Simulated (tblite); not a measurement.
Species: C₆H₁₁OS (charge -1).
SMILES with atom numbers: `[CH3:1][CH2:2][CH2:3][O:4]/[C:5]([CH3:6])=[CH:7]/[S-:8]` (hydrogens: H9, H10, H11 on C1; H12, H13 on C2; H14, H15 on C3; H16, H17, H18 on C6; H19 on C7)

The geometry is computed with GFN2-xTB (gas phase).

What internal coordinates does the optimisation give?

| bond | length (Å) | order |
| --- | --- | --- |
| C1–C2 | 1.522 | single |
| C2–C3 | 1.528 | single |
| C3–O4 | 1.392 | single |
| O4–C5 | 1.424 | single |
| C5–C6 | 1.497 | single |
| C5=C7 | 1.338 | double |
| C7–S8 | 1.717 | single |
| C1–H9, C1–H10, C1–H11 | 1.089 | single |
| C2–H12, C2–H13 | 1.092 | single |
| C3–H14, C3–H15 | 1.104 | single |
| C6–H16, C6–H17, C6–H18 | 1.091 | single |
| C7–H19 | 1.088 | single |

Bonds in one row agree within 0.01 Å and their mean is given. Orders are formal, as drawn. A selection of angles:
| angle | degrees |
| --- | --- |
| C2–C1–H9 | 110.4 |
| C2–C1–H11 | 110.8 |
| H9–C1–H10 | 108.2 |
| H9–C1–H11 | 108.6 |
| C1–C2–C3 | 111.8 |
| C1–C2–H12 | 110.2 |
| C3–C2–H12 | 108.4 |
| H12–C2–H13 | 107.6 |
| C2–C3–O4 | 108.1 |
| C2–C3–H14 | 109.7 |
| O4–C3–H14 | 110.9 |
| H14–C3–H15 | 107.5 |
| C3–O4–C5 | 117.3 |
| O4–C5–C6 | 110.3 |
| O4–C5–C7 | 125.4 |
| C6–C5–C7 | 124.3 |
| C5–C6–H16 | 111.1 |
| C5–C6–H17 | 107.6 |
| H16–C6–H17 | 109.6 |
| H16–C6–H18 | 108.0 |
| C5–C7–S8 | 125.1 |
| C5–C7–H19 | 120.6 |
| S8–C7–H19 | 114.3 |

Dihedral angles: C1–C2–C3–O4 180° (antiperiplanar); C2–C3–O4–C5 180° (antiperiplanar); C3–O4–C5–C6 180° (antiperiplanar); O4–C5–C7–S8 180° (antiperiplanar).

The 8 heavy atoms lie in one plane (0.001 Å rms). C7 (alkene CH carbon) is planar (angles 125.1°, 120.6° and 114.3°, sum 360.0°, 0.00 Å off the plane of its three neighbours). C5 (carbon bonded to 2 C and O) is planar (angles 125.4°, 124.3° and 110.3°, sum 360.0°, 0.00 Å off the plane of its three neighbours). Of the pairs four or more bonds apart, S8···H17 is among the closest relative to their van der Waals radii: 2.59 Å, 86 % of the sum of Bondi's values. The C–O distances run from 1.392 Å (C3–O4, drawn single) to 1.424 Å (O4–C5, drawn single), a spread of 0.032 Å. The C–C distances run from 1.338 Å (C5=C7, drawn double in one of several resonance forms) to 1.528 Å (C2–C3, drawn single), a spread of 0.190 Å.

Point group: Cs (every atom within 0.08 Å of its image). Its GFN2-xTB frequencies are all real (lowest 19 cm⁻¹). 3 starts were optimised and ended at 0.00, 0.20 and 0.30 kcal/mol (GFN2-xTB); the lowest of these is shown.

One conformer stands for the species.

Wall time of the runs with 19 atoms in the input: GFN2-xTB geometry optimisation, 0.17 s; GFN2-xTB harmonic vibrations run, 0.66 s. They ran on one thread of Intel Xeon Platinum 8488C. This isn't a like-for-like benchmark. The hosts were shared, so the times are rough.
